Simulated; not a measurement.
`[F][In]([SH])[Br]` + `FC1C=N1` → `[F][In]([F])[Br]` + `SC1C=N1` at 600 K and 1 bar (formal exchange of groups at the In–S bond).

Program: an electronic-structure code. Geometries: PBE0-D4/def2-TZVP. ΔE: electronic, gas phase. CCSD(T)/CBS is the MP2 limit (def2-TZVPP, def2-QZVPP) plus CCSD(T) − MP2 in def2-TZVPP, frozen cores. def2 core potentials past Kr. For Br, In outer-core shells are correlated without core-valence functions, which leaves a few kJ/mol of doubt a bond. Scalar relativity is left out up to krypton. One conformer a species, not always the lowest.

```csv
species,CCSD(T)/CBS energy (Eh),H − E (kJ/mol),S (J/(mol·K))
`[F][In]([SH])[Br]`,-3261.42177,78.8,431.4
`FC1C=N1`,-231.70883,133.2,312.7
`[F][In]([F])[Br]`,-2962.82519,51.9,394.0
`SC1C=N1`,-530.29347,158.5,347.2
```

H − E and S are ideal-gas, rigid-rotor, harmonic terms from PBE0-D4/def2-TZVP, for one conformer and one mirror image of each species. 1 Eh = 2625.50 kJ/mol, R = 8.31446 J/(mol·K).

Question: By hand: ΔE, ΔH, ΔS and ΔG.

Answer: ΔE = (-2962.82519) + (-530.29347) − (-3261.42177) − (-231.70883) = 0.01194 Eh = 31.3 kJ/mol. Δ(H − E) = 51.9 + 158.5 − 78.8 − 133.2 = -1.6, so ΔH = 29.7 kJ/mol. ΔS = 394.0 + 347.2 − 431.4 − 312.7 = -2.9 J/(mol·K). ΔG = 29.7 − 600 × (-2.9)/1000 = 31.4 kJ/mol.

Question: By hand: the equilibrium constant, and the temperature at which ΔG would vanish if ΔH and ΔS stayed fixed.

Answer: log₁₀ K = −ΔG/(RT ln 10) = -2.7. ΔH and −TΔS have one sign here, so there is no such temperature. One of them is within its doubt of zero, so this could turn.

The number of gas molecules stays the same, so ΔS is small and ΔH decides. A doubt of 5 kJ/mol in ΔE shifts log₁₀ K by 0.4 here. Other conformers and mirror images would add mixing entropy, several J/(mol·K) or more a flexible species. These are equilibria of isolated gas molecules and say nothing of rates. Largest T1 diagnostic: 0.014 (customary marks: 0.02 for closed shells, 0.045 for open ones).

Wall times of runs on species here (4 to 7 atoms): PBE0-D4/def2-TZVPP single point (4 runs), 1.4 to 3.1 s each; MP2/def2-QZVPP single point (4 runs), 8.5 to 19 s each; PBE0-D4/def2-TZVP relaxation (4 runs), 13 to 26 s each; CCSD(T)/def2-TZVPP single point (4 runs), 22 to 73 s each; PBE0-D4/def2-TZVP vibrational analysis (4 runs), 44 s to 2 min each. They ran on 2 to 4 threads of Arm Neoverse V1 (where recorded). Some hosts were shared, and the program was a development build.
